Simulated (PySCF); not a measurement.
## Identify the compound

The spectra below were simulated for a compound C7H11NSi.

¹H NMR (400 MHz, computed): δ 6.16 (br s, 1H), 5.84 (br s, 1H), 5.33 (m, 1H), 3.07 (m, 1H), 2.14 (s, 3H), 2.05 (m, 2H), 1.86 (m, 2H).

¹³C{¹H} NMR (computed): δ 151.2 (C), 138.0 (CH2), 129.9 (C), 25.6 (CH3), 19.9 (CH2), 18.7 (CH).

- geometry from GFN2-xTB
- σ from GIAO-PBE0/pcSseg-1
- run in PySCF 2.14.0 with density-fitted response routines
- rapidly exchanging positions averaged, relativity neglected, gas phase, a single conformation

Scale: TMS for ¹H (σ = 31.72 ppm), ¹³C (σ = 186.93 ppm) (reference shieldings calculated alike).

Q: Which of these isomers gave the spectra?
A. C=C(C)[Si@H]1C[C@H](C#N)C1
B. C1=N[C@H]2[SiH2]CCCC2=C1
C. C=NC1=C[SiH2][C@H]2C[C@@H]1C2
D. C#C[C@]1(N2CC2)CC[SiH2]1
E. C#C[C@H]([SiH3])/N=C(/C)C=C

A: A. 

1. The formula gives 4 degrees of unsaturation (1 ring in the answer).
2. 6 carbon signals for 7 carbons: some carbons are equivalent by symmetry or fast rotation.
3. Carbon types of the structure: 2 × C, 1 × CH, 3 × CH2, 1 × CH3, leaving 1 H on heteroatoms.
4. δC 151.2: fully substituted alkene carbon; an sp2 carbon of a C=C bond.
5. δC 138.0: terminal =CH2 carbon; an sp2 carbon of a C=C bond.
6. δC 129.9: nitrile carbon; this is the usual window of a C≡N carbon, which has no attached hydrogen.
7. δC 18.7: sp3 CH α to a nitrile; saturated and bonded to C and H only.
8. δH 6.16, 5.84: hydrogen on a terminal =CH2 carbon; attached to an sp2 carbon and in the plane of the double bond.

The others: C#C[C@H]([SiH3])/N=C(/C)C=C would give 7 carbon signals, not 6; C#C[C@]1(N2CC2)CC[SiH2]1 would give 9 signals for carbon-bound and other non-exchanging H, not 7; C1=N[C@H]2[SiH2]CCCC2=C1 would give 7 carbon signals, not 6; C=NC1=C[SiH2][C@H]2C[C@@H]1C2 would give 8 signals for carbon-bound and other non-exchanging H, not 7.

Shifts are as computed. Against solution values, carbons near 30 ppm lie about +3 ppm off and those near 130 ppm about +5 ppm. Of 1211 compounds with measured shifts, 218 miss one by over three times the rms of a fit or turn the order of signals round; such compounds aren't used in these exercises. No couplings were computed; multiplicities are counted from neighbouring protons, with m where these are inequivalent, close in shift, in a saturated or five-membered ring or joined by F or P, and br s for small geminal =CH2 splittings.

Cost: 5 timed runs behind this (PBE0/pcSseg-1 NMR shielding; inputs of 20 atoms) took 68 to 94 s of wall time each (median 78 s), on one thread of Arm Neoverse N1. The hosts were shared with other jobs, which can slow a run.
